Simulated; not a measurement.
Level of theory: r2SCAN0/aug-cc-pVTZ // PBE0-D3(BJ)/def2-TZVPD.

Input:
```yaml
crystal:
  periodic: [false, false, false]
  atoms:
    - { symbol: C, position_ang: [-1.849233, 0.092202, -0.025884] }
    - { symbol: Al, position_ang: [-0.089396, -0.432932, -0.871761] }
    - { symbol: Al, position_ang: [2.183972, -0.01325, 0.235346] }
    - { symbol: H, position_ang: [-2.718949, -0.168489, -0.636518] }
    - { symbol: H, position_ang: [-1.961721, -0.389341, 0.953875] }
    - { symbol: H, position_ang: [-1.87105, 1.174766, 0.154747] }
    - { symbol: H, position_ang: [3.213458, 1.047128, -0.482548] }
    - { symbol: H, position_ang: [3.092918, -1.310086, 0.672745] }
basis:
  gaussian: { orbitals: aug-cc-pVTZ }
hamiltonian:
  xc: r2scan0
total_charge: -1
```

Output:

```
Functional definition: r2SCAN0
1227 factors; their error is unknown
mean field evaluation 1: about -14306.8040 eV, gradient 3.4e1 eV
mean field evaluation 2: about -14306.2386 eV, gradient 3.6e1 eV
mean field evaluation 4: about -14310.2183 eV, gradient 1.2e0 eV
mean field evaluation 8: about -14310.2278 eV, gradient 2.7e-2 eV
mean field evaluation 16: about -14310.2550 eV, gradient 2.2e-5 eV
mean field -14310.25500310 eV, -525.8921715248 hartree, gradient 5.2e-6 eV, S^2 0.000000; 0 other end points of the search recorded, 0 dependent functions left out
reference -14310.25503086 eV, -525.8921725450 hartree; 19, 19 occupied and 242, 242 virtual orbitals, 1227 factors
Total energy: -14310.25503086 eV, -525.8921725450 hartree
```
